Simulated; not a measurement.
`C=N[SiH](O)S` + NH₃ → `C=N[SiH](N)O` + H₂S  (ligand exchange at the Si–S bond)

Isolated molecules relaxed with PBE0-D4/def2-TZVP; ΔE leaves out vibrations. CCSD(T)/CBS adds triple-zeta CCSD(T) − MP2 to the extrapolated MP2 energy (def2 sets, frozen cores). This one scheme is used for every species. Functionals use def2-TZVPP. Each species was taken in one conformer, which may not be the lowest.

`C=N[SiH](O)S`:

Cartesian coordinates in Å:
```
C 0.647 0.292 -1.936
N 0.475 0.702 -0.760
Si -0.131 -0.263 0.546
O 0.958 -0.315 1.764
S -1.941 0.733 1.059
H 0.428 -0.733 -2.273
H 1.038 0.967 -2.706
H -0.365 -1.686 0.198
H 1.197 0.521 2.170
H -2.304 -0.219 1.936
```

NH₃:

Cartesian coordinates in Å:
```
N 0.160 -0.227 -0.049
H -0.792 -0.482 0.182
H 0.516 0.324 0.722
H 0.116 0.384 -0.855
```

`C=N[SiH](N)O`:

Z-matrix (Å, degrees):
```
Si
N 1 1.735
O 1 1.647 2 107.0
N 1 1.709 2 114.0 3 121.1
H 1 1.482 2 107.0 3 -121.5
C 2 1.258 1 125.1 3 -0.0
H 3 0.958 1 116.3 2 167.6
H 4 1.008 1 120.2 2 -55.9
H 4 1.008 1 118.7 2 85.7
H 6 1.100 2 123.9 1 0.2
H 6 1.097 2 120.2 1 -179.8
```

H₂S:

Z-matrix (Å, degrees):
```
S
H 1 1.341
H 1 1.341 2 92.3
```

CCSD(T)/CBS gives +1.2 kJ/mol.

Problem. Another level gave -0.6 kJ/mol. Which?
A. ωB97M-V/def2-TZVPP
B. PBE-D4/def2-TZVPP
C. HF/def2-TZVPP
D. PBE0/def2-TZVPP

Solution. A. ωB97M-V -0.6, PBE0 5.8, HF/def2-TZVPP -10.8, PBE-D4 10.8 kJ/mol.

Largest T1 diagnostic among the species: 0.013.

From PBE to PBE0 (25 % exact exchange), in def2-TZVPP and without D4, ΔE moves by −3.6 kJ/mol. In def2-TZVPP, CCSD(T) changes the Hartree–Fock value by +9.4 kJ/mol (the triples alone add +2.7 kJ/mol) and MP2 changes it by +13.3 kJ/mol.

CCSD(T)/CBS has its own doubt, a few kJ/mol and more with outer-core shells, so smaller differences from it don't rank the levels.

Wall-clock times of runs on species here (3 to 11 atoms): B97M-V/def2-TZVPP single point (3 runs), 0.55 to 10 s each; PBE-D4/def2-TZVPP single point (4 runs), 0.2 to 3.1 s each; PBE0-D4/def2-TZVP vibrational analysis (3 runs), 2.9 s to 2.2 min each; CCSD(T)/def2-TZVPP single point (4 runs), 0.3 s to 2.1 min each. They ran on 2 to 4 threads of various AMD EPYC, Arm Neoverse and Intel Xeon processors (where recorded). Some hosts were shared, so the times are rough. The program was a development build.
